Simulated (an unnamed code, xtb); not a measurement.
**Two structures of C2H7SZn+**

Structure a: a singlet given by its coordinates. Structure b: a singlet given by its coordinates. Both are isolated ions in the gas phase, relaxed with PBE0-D3(BJ)/def2-SVP.

a (Å):

```xyz
11

C     1.5239    0.6372   -0.5307
C     0.1662    1.2926   -0.4497
S    -1.1184    0.3083    0.4328
Zn   -0.6007   -1.8613   -0.3115
H     1.9528    0.4396    0.4632
H    -0.2636   -3.2564   -0.8156
H    -0.2872    1.4690   -1.4373
H     2.2182    1.3089   -1.0586
H     1.5013   -0.3045   -1.1070
H    -0.5141    0.2076    1.6451
H     0.1836    2.2584    0.0766
```

Close contacts (Å): C1–C2 1.51, C2–S3 1.84, S3–Zn4 2.35, C1–H5 1.10, C1–H8 1.10, C1–H9 1.10, C2–H7 1.10, C2–H11 1.10, S3–H10 1.36, Zn4–H6 1.52.

b (Å):

```xyz
11

C     1.0299   -2.0898   -0.7767
C    -1.6065    2.1563    0.1292
S     1.5299   -0.7698    0.3773
Zn   -0.2024    0.8472    0.2518
H    -0.0183   -2.3819   -0.6430
H     1.6998   -2.9423   -0.6053
H     1.2000   -1.6966   -1.7877
H     1.1682   -1.3456    1.5514
H    -1.3552    3.0148    0.7692
H    -1.7024    2.4913   -0.9139
H    -2.5553    1.7124    0.4633
```

Close contacts (Å): C1–S3 1.82, C2–Zn4 1.92, S3–Zn4 2.37, C1–H5 1.10, C1–H6 1.10, C1–H7 1.10, C2–H9 1.10, C2–H10 1.10, C2–H11 1.10, S3–H8 1.36.

Question: Estimate which is lower in electronic energy at CCSD(T)/def2-SVP + ΔMP2/def2-TZVPP, and by roughly how much.

Answer: The CCSD(T)/def2-SVP + ΔMP2/def2-TZVPP calculation puts structure b lower, by 8.1 kcal/mol.

How the difference moves with the method:

```tsv
level	geometry	E(b) − E(a) (kcal/mol)	departure from the last row (kcal/mol)	job, with rough time for the two
PBE0-D3(BJ)/def2-SVP	PBE0-D3(BJ)/def2-SVP	−6.8	+1.3	optimisation, 80 s
HF/def2-SVP	PBE0-D3(BJ)/def2-SVP	−5.6	+2.5	part of the CCSD(T) run
MP2/def2-SVP	PBE0-D3(BJ)/def2-SVP	−7.6	+0.6	part of the CCSD(T) run
CCSD(T)/def2-SVP	PBE0-D3(BJ)/def2-SVP	−6.3	+1.8	single point
CCSD(T)/def2-SVP + ΔMP2/def2-TZVPP	PBE0-D3(BJ)/def2-SVP	−8.1		single point, 47 s
```

The levels shown agree on the order. The largest departure from CCSD(T)/def2-SVP + ΔMP2/def2-TZVPP is that of HF/def2-SVP, 2.5 kcal/mol. Levels run at GFN2-xTB geometries aren't shown. The last row adds to CCSD(T) the change of the MP2 difference between the two basis sets, here −1.8 kcal/mol.

With harmonic frequencies from PBE0-D3(BJ)/def2-SVP (ideal gas, rigid rotor, one conformer each, 298.15 K, 1 atm): on the last row, ΔE + ΔZPE = −7.4 kcal/mol. A mode under 50 cm⁻¹ makes harmonic enthalpies and free energies unreliable, so none is given.

The correlated steps freeze 12 core orbitals; the last core shell of Zn is correlated, in a basis made for valence electrons. Codes used: unnamed code; the last row on 2 threads of Intel(R) Xeon(R) Processor @ 2.70GHz on a shared host.

Timing: 14 timed runs behind this (inputs of 11 atoms), on 2 threads of Intel Xeon at 2.7 GHz. The machines were shared, so the times are rough. The unnamed code was a development build.
